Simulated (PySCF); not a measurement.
Steps of a relaxation of Nd(NCS)2

Nd(NCS)2 (singlet in the valence; each metal's 4f electrons, 4 of them, lie in its core potential, out of spins and levels). PySCF 2.14.0, RKS PBE0, Nd lcecp-0-SVP with ECP50, N def2-SVP, C def2-SVP, S def2-SVP; non-relativistic Hamiltonian with scalar-relativistic core potentials where named; density fitting; no spin-orbit coupling. Origin of the start: template. Columns: position (Å) and force (eV/Å). Energies are counted from the last step; some of the 9 steps are shown. Forces carry noise of the integration grid, about 0.01 to 0.03 eV/Å.

Run from Python with OMP_NUM_THREADS=2. Where DIIS fails, smearing, a level shift and second-order steps follow.
It took 64 s on 2 threads of Arm Neoverse V1, with other jobs on the host, from the converged density of the start.

```xyz
7
step 0  E = 0.235 eV
Nd    0.0000    0.0000   -0.7974     0.00    0.00    1.11
N     2.3280    0.0000    0.2445    -1.62    0.00   -0.80
C     3.4142    0.0000    0.7306     1.00    0.00    0.48
S     4.8838    0.0000    1.3882    -0.49    0.00   -0.23
N    -2.3280    0.0000    0.2445     1.62    0.00   -0.80
C    -3.4142    0.0000    0.7306    -1.00    0.00    0.48
S    -4.8838    0.0000    1.3882     0.49    0.00   -0.23
```

```xyz
7
step 3  E = 0.003 eV
Nd    0.0000    0.0000   -0.6723     0.00    0.00   -0.03
N     2.2117    0.0000    0.2455     0.03    0.00    0.03
C     3.3138    0.0000    0.7186    -0.01    0.00    0.00
S     4.7831    0.0000    1.3367    -0.04    0.00   -0.01
N    -2.2117    0.0000    0.2455    -0.03    0.00    0.03
C    -3.3138    0.0000    0.7186     0.01    0.00    0.00
S    -4.7831    0.0000    1.3367     0.04    0.00   -0.01
```

```xyz
7
step 5  E = 0.002 eV
Nd    0.0000    0.0000   -0.7161     0.00    0.00   -0.01
N     2.1939    0.0000    0.2399    -0.14    0.00   -0.05
C     3.2888    0.0000    0.7248     0.11    0.00    0.04
S     4.7504    0.0000    1.3581     0.02    0.00    0.01
N    -2.1939    0.0000    0.2399     0.14    0.00   -0.05
C    -3.2888    0.0000    0.7248    -0.11    0.00    0.04
S    -4.7504    0.0000    1.3581    -0.02    0.00    0.01
```

Task: Where does the relaxation end?

Result: It converges at step 8 in C2v:
```xyz
7
step 8  E = 0
Nd    0.0000    0.0000   -0.8018
N     2.1552    0.0000    0.2244
C     3.2393    0.0000    0.7361
S     4.6850    0.0000    1.4051
N    -2.1552    0.0000    0.2244
C    -3.2393    0.0000    0.7361
S    -4.6850    0.0000    1.4051
```

Task: How did the contacts change?

Result: 
```
     contact  start (Å)  end (Å)
Nd1–N2 (NCS)      2.551    2.387
Nd1–N5 (NCS)      2.551    2.387
```


An lcecp potential fixes the number of 4f electrons, so in runs with it no electron can move into or out of that shell; real Nd(II) is rare or takes another configuration.
